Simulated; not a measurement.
Problem. The mean radii <r> (bohr) of the occupied orbitals of an atom or ion are listed with their occupations. All-electron calculation, scalar-relativistic Kohn-Sham, MS2 meta-GGA, spin-unpolarised, spherical densities, finite nucleus; meta-GGA in the generalised Kohn-Sham scheme; Fermi nuclear charge, rms radius of each element as measured or else 0.836 A^(1/3) + 0.57 fm. Program: a radial shooting solver on a logarithmic mesh with Libxc functionals.

| orbital | occ. | <r> |
|---|---|---|
| 1s | 2 | 0.01365 |
| 2s | 2 | 0.05730 |
| 2p | 6 | 0.05340 |
| 3s | 2 | 0.1478 |
| 3p | 6 | 0.1520 |
| 3d | 10 | 0.1384 |
| 4s | 2 | 0.3201 |
| 4p | 6 | 0.3446 |
| 4d | 10 | 0.3578 |
| 4f | 14 | 0.3546 |
| 5s | 2 | 0.6678 |
| 5p | 6 | 0.7503 |
| 5d | 10 | 0.8794 |
| 6s | 2 | 1.449 |
| 6p | 6 | 1.727 |
| 5f | 2 | 1.325 |

Name the element and its charge.

Solution. Z = 92, uranium, charge +4: U4+ in [Rn] 5f2. The 1s radius gives Z: for a bare nucleus <r> = (2 gamma + 1)/(2Z) with gamma = sqrt(1 - (Z/c)^2), 0.01349 bohr for Z = 92, and screening makes it slightly larger (0.01365 here). The occupations add up to 88, and the charge is Z minus that.

The calculation behind this took 0.16 s of wall time on one thread (processor not recorded).
